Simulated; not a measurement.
One elementary step

Start structure (SiH₂F₄, singlet), relaxed at PBE0-D4/def2-TZVP:

```
7
angstrom
Si -0.4382 -0.4849 -0.6390
H 0.9485 -0.7006 -1.0366
F -1.3300 -1.7327 -0.9787
F -0.5366 -0.2555 0.9290
F -1.0543 0.7777 -1.3388
H 0.8288 0.9653 1.6648
F 1.5818 1.4307 1.3994
```

The step: SiHF₃ ([F][SiH]([F])[F]) + HF → SiF₄ ([F][Si]([F])([F])[F]) + H₂; bonds formed: Si1–F7, H2–H6; bonds broken: Si1–H2, H6–F7. Program: an electronic-structure code. Basis: def2-TZVPP and def2-QZVPP. Cores are frozen in the correlated methods. Extrapolation: Hartree–Fock as exp(−7.88 √X), correlation as X^−2.97. Energies below are by CCSD(T) at an estimated basis limit (MP2 extrapolated from triple and quadruple zeta, plus CCSD(T) − MP2 in triple zeta).

Task: What are the electronic barrier and the energy of the step, from the start structure to the end structure? (An estimate is asked for; the value comes from the calculation.)

Result: Computed: Barrier 1.573 eV; step energy -1.172 eV (downhill); reverse barrier, their difference, 2.745 eV. Barrier and step energy count from the start structure, the reverse barrier from the end structure.

The saddle point: One imaginary mode of 1057i cm⁻¹.
```tsv
pair	start (Å)	saddle (Å)	end (Å)
Si1–F7	3.45	1.85	1.56
H2–H6	3.18	1.01	0.75
Si1–H2	1.46	1.65	3.83
H6–F7	0.92	1.17	3.07
```

Zero-point energy (harmonic, PBE0-D4): ZPE is 0.796 eV at the start and 0.734 eV at the saddle, so the barrier goes from 1.573 to 1.511 eV.

No T1 diagnostic of these runs exceeds 0.013.

Labels in which every atom is bracketed show which atoms are joined, not bond orders.

For scale, one of the runs: CCSD(T)/def2-TZVPP, 194 basis functions, launched by `dft run in.yaml --threads 4 --pin off --events-out ev --progress --plain --max-ram 9574MiB`. The run took 20 s on 4 CPU threads of an AMD EPYC 9B45 (shared host), with 2.5 GiB of host memory at its peak.
